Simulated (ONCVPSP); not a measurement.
# Cutoff test, Cm, ONCV

| Quantity | Value |
| --- | --- |
| Element | curium |
| Generator | ONCVPSP 4.0.1 |
| Type | optimised norm-conserving Vanderbilt (ONCV) |
| Functional | LDA (Perdew-Wang 92) |
| Relativity | scalar-relativistic |
| Frozen core | [Xe] 4f14 5d10 |
| Valence charge | 18 |
| Reference configuration | 5f6 6s2 6p6 6d2 7s2 |
| Partial waves | 6s+7s: rc 2.45 bohr, ncon 3, nbas 6, qcut 6 1/bohr, 2 projectors; 6p: rc 2.55 bohr, ncon 4, nbas 8, qcut 5.7 1/bohr, 1 projector; 6d: rc 3.10 bohr, ncon 4, nbas 9, qcut 5.2 1/bohr, 2 projectors, debl 0.9 Ha; 5f: rc 1.65 bohr, ncon 4, nbas 9, qcut 10.8 1/bohr, local |
| Local potential | the f channel |
| Core correction | Teter function fitted to the true core (icmod 2), fcfact 0.65 |

Problem. For each optimised wave give the share of its norm inside rc, the residual kinetic energy above qcut (Ha) and the cutoffs (Ha) for errors of 10, 1, 0.1 and 0.01 mHa per electron.

Solution.

```csv
wave,norm inside rc,residual KE,10 mHa,1 mHa,0.1 mHa,0.01 mHa
6s,0.987,1.2e-07,6.7,10.0,12.2,13.9
7s,0.146,5.0e-08,5.2,9.8,12.6,14.5
6p,0.935,1.2e-07,4.4,5.9,11.0,13.2
6d,0.652,1.3e-09,4.5,6.4,8.1,9.4
d projector 2,0.142,2.4e-08,4.7,6.4,8.0,9.1
5f,0.842,1.0e-06,38.5,45.0,50.4,54.2
```

The occupied waves need 45 Ha and 50 Ha for 1 and 0.1 mHa. Note: ghosts flagged at negative energy: s at -144.6 eV, p at -68.0 eV; GHOST(+) flagged for d at 66.4 eV. A true bound ghost makes a file unfit for plane-wave use. 1 of 4 tests not solved or not reliable.

Cost: the ONCVPSP run behind this took 6.4 s (wall time) on one thread (processor not recorded).
